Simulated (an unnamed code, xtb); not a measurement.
One start relaxed at several levels (xtb for GFN2-xTB, else the unnamed code in def2-TZVP; the unnamed code runs unrestricted): H6NSi2 (intended: SMILES [SiH3][N][SiH3]), positions of Si1 and N2 exchanged.

```xyz
9

Si    -0.1372    -0.0907    -0.1146
N      0.1309     1.2294    -1.1283
Si    -0.1337    -1.2313     1.1244
H      0.6196     0.7131    -2.4143
H     -1.1518     1.9190    -1.3143
H      1.1198     2.1468    -0.5522
H      1.0266    -1.0533     2.0072
H     -0.0941    -2.5630     0.5040
H     -1.3802    -1.0700     1.8882
```
Charge 0, spin multiplicity 2.

Bonds are judged by distance (1.2 times the sum of covalent radii, 1.32 for bridging hydrogen, 1.5 where pieces are held stiffly; atoms across a flat four-ring of two O, N, S or halogen bridges, and doubly bridged s-block atoms, are not joined).

The multiplicity alone is fixed; the levels may sit in different spatial states.

```tsv
level	first stationary point	lowering from it (kcal/mol)	final structure	point group	N–Si bonds (Å)	Si–Si bonds (Å)	N–H bonds (Å)	lowest mode (cm⁻¹)	rough cost (core-s, shared machine)
GFN2-xTB	minimum	0.0	unit of H3Si2 + H3N held by a long Si···N bond of 2.39 Å	Cs	-	2.265	1.011	49	-
PBE	minimum	0.0	lost Si–H, Si–H, Si–H, N–Si; formed Si–Si, N–H, N–H, N–H (bonds: 3 H–N, 3 H–Si, 1 N–Si, 1 Si–Si)	C1	2.090	2.392	1.023 to 1.026	54	200
B3LYP (VWN5)	minimum	0.0	lost Si–H, Si–H, Si–H, N–Si; formed Si–Si, N–H, N–H, N–H (bonds: 3 H–N, 3 H–Si, 1 N–Si, 1 Si–Si)	Cs	[?]	[?]	[?]	27	400
```

Problem. Estimate the withheld B3LYP (VWN5) entries.

Solution. 
- B3LYP (VWN5), N–Si bonds (Å): 2.106
- B3LYP (VWN5), Si–Si bonds (Å): 2.393
- B3LYP (VWN5), N–H bonds (Å): 1.016 to 1.017

GFN2-xTB: Another start of this set ends 56.2 kcal/mol lower at this level (the intended structure, SMILES [SiH3][N][SiH3]; D3).
GFN2-xTB: Which piece holds the spin is not read from the run.
GFN2-xTB: This xTB method has no spin polarisation; the multiplicity only sets the occupations.
PBE: Another start of this set ends 5.43 kcal/mol lower at this level (the intended structure, SMILES [SiH3][N][SiH3]; Cs).
PBE, B3LYP (VWN5): At the end point <S²> = 0.76.
B3LYP (VWN5): Another start of this set ends 15.1 kcal/mol lower at this level (the intended structure, SMILES [SiH3][N][SiH3]; Cs).
